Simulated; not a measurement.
Results of a calculation; reference values are marked as such.
The berkelium ion Bk14+, configuration [Hg] 5f2 6p1.

Level of theory: scalar-relativistic Kohn-Sham, PBE, spin-polarised, spherical densities, finite nucleus; open shells are filled with parallel spins first (spin-orbit coupling, left out, can overturn this in heavy ions); Fermi nuclear charge, rms radius 5.82 fm (estimated from 0.836 A^(1/3) + 0.57 fm) (a radial shooting solver on a logarithmic mesh with Libxc functionals).

Energy parts (hartree):
total: -31993.8897
kinetic: 38488.3422
electron-nucleus: -80982.4769
Hartree: 11009.9174
exchange-correlation: -509.6724

Orbitals (lengths in bohr, moments of r in powers of bohr; r(max) is where P^2 peaks; r(90%) holds 90 % of the orbital's charge):
1s up: occ. 1; eigenvalue (hartree) -4862.654; <1/r> 135.3; r(90%) 0.0235; r(max) 0.007360; <r> 0.01260
1s down: occ. 1; eigenvalue (hartree) -4862.651; <1/r> 135.3; r(90%) 0.0235; r(max) 0.007360; <r> 0.01260
2s up: occ. 1; eigenvalue (hartree) -935.9644; <1/r> 31.93; r(90%) 0.0828; r(max) 0.04444; <r> 0.05285
2s down: occ. 1; eigenvalue (hartree) -935.9624; <1/r> 31.93; r(90%) 0.0828; r(max) 0.04444; <r> 0.05285
2p up: occ. 3; eigenvalue (hartree) -764.4758; <1/r> 25.86; r(90%) 0.0819; r(max) 0.03857; <r> 0.05000
2p down: occ. 3; eigenvalue (hartree) -764.4729; <1/r> 25.86; r(90%) 0.0819; r(max) 0.03857; <r> 0.05000
3s up: occ. 1; eigenvalue (hartree) -247.4946; <1/r> 11.71; r(90%) 0.201; r(max) 0.1262; <r> 0.1365
3s down: occ. 1; eigenvalue (hartree) -247.4778; <1/r> 11.71; r(90%) 0.201; r(max) 0.1262; <r> 0.1365
3p up: occ. 3; eigenvalue (hartree) -200.4619; <1/r> 10.02; r(90%) 0.212; r(max) 0.1303; <r> 0.1419
3p down: occ. 3; eigenvalue (hartree) -200.4441; <1/r> 10.02; r(90%) 0.212; r(max) 0.1303; <r> 0.1419
3d up: occ. 5; eigenvalue (hartree) -162.8412; <1/r> 9.236; r(90%) 0.200; r(max) 0.1068; <r> 0.1295
3d down: occ. 5; eigenvalue (hartree) -162.8269; <1/r> 9.237; r(90%) 0.200; r(max) 0.1068; <r> 0.1295
4s up: occ. 1; eigenvalue (hartree) -71.98030; <1/r> 5.133; r(90%) 0.420; r(max) 0.2802; <r> 0.2937
4s down: occ. 1; eigenvalue (hartree) -71.96821; <1/r> 5.132; r(90%) 0.420; r(max) 0.2802; <r> 0.2937
4p up: occ. 3; eigenvalue (hartree) -56.62633; <1/r> 4.453; r(90%) 0.459; r(max) 0.3019; <r> 0.3185
4p down: occ. 3; eigenvalue (hartree) -56.61558; <1/r> 4.453; r(90%) 0.459; r(max) 0.3019; <r> 0.3185
4d up: occ. 5; eigenvalue (hartree) -42.30230; <1/r> 4.022; r(90%) 0.486; r(max) 0.3044; <r> 0.3293
4d down: occ. 5; eigenvalue (hartree) -42.29025; <1/r> 4.022; r(90%) 0.486; r(max) 0.3044; <r> 0.3292
4f up: occ. 7; eigenvalue (hartree) -27.56711; <1/r> 3.687; r(90%) 0.493; r(max) 0.2614; <r> 0.3204
4f down: occ. 7; eigenvalue (hartree) -27.54962; <1/r> 3.687; r(90%) 0.492; r(max) 0.2614; <r> 0.3203
5s up: occ. 1; eigenvalue (hartree) -23.48317; <1/r> 2.376; r(90%) 0.838; r(max) 0.5724; <r> 0.5964
5s down: occ. 1; eigenvalue (hartree) -23.42865; <1/r> 2.379; r(90%) 0.837; r(max) 0.5720; <r> 0.5957
5p up: occ. 3; eigenvalue (hartree) -18.52771; <1/r> 2.049; r(90%) 0.945; r(max) 0.6366; <r> 0.6683
5p down: occ. 3; eigenvalue (hartree) -18.46017; <1/r> 2.053; r(90%) 0.943; r(max) 0.6360; <r> 0.6672
5d up: occ. 5; eigenvalue (hartree) -13.55614; <1/r> 1.758; r(90%) 1.08; r(max) 0.7057; <r> 0.7559
5d down: occ. 5; eigenvalue (hartree) -13.47493; <1/r> 1.763; r(90%) 1.08; r(max) 0.7046; <r> 0.7540
5f up: occ. 2; eigenvalue (hartree) -8.73692; <1/r> 1.405; r(90%) 1.34; r(max) 0.8159; <r> 0.9110
5f down: occ. 0; eigenvalue (hartree) -8.63926; <1/r> 1.411; r(90%) 1.34; r(max) 0.8128; <r> 0.9084
6s up: occ. 1; eigenvalue (hartree) -10.08024; <1/r> 1.180; r(90%) 1.59; r(max) 1.121; <r> 1.149
6s down: occ. 1; eigenvalue (hartree) -9.96697; <1/r> 1.179; r(90%) 1.60; r(max) 1.120; <r> 1.150
6p up: occ. 1; eigenvalue (hartree) -8.41680; <1/r> 1.028; r(90%) 1.80; r(max) 1.269; <r> 1.298
6p down: occ. 0; eigenvalue (hartree) -8.31078; <1/r> 1.024; r(90%) 1.81; r(max) 1.270; <r> 1.302

The highest occupied level is 6p up at -229.03 eV. The configuration is held as typed, so some empty levels lie below it. The spin density at the nucleus is -41.65 e/bohr^3 (1s -4.21, 2s -0.20, 3s -10.73, 4s 12.11, 5s -42.11, 6s 3.47). The electron density at the nucleus is 1.055e+07 e/bohr^3 (large components only). Summed over all electrons, <r^2> = 21.10 bohr^2, which gives a Langevin (diamagnetic) susceptibility term of -16.7 x 10^-6 cm^3/mol. The density falls to 0.001 e/bohr^3 at r = 2.35 bohr.

Run time: the run behind this took 0.34 s of wall time on one thread (processor not recorded).
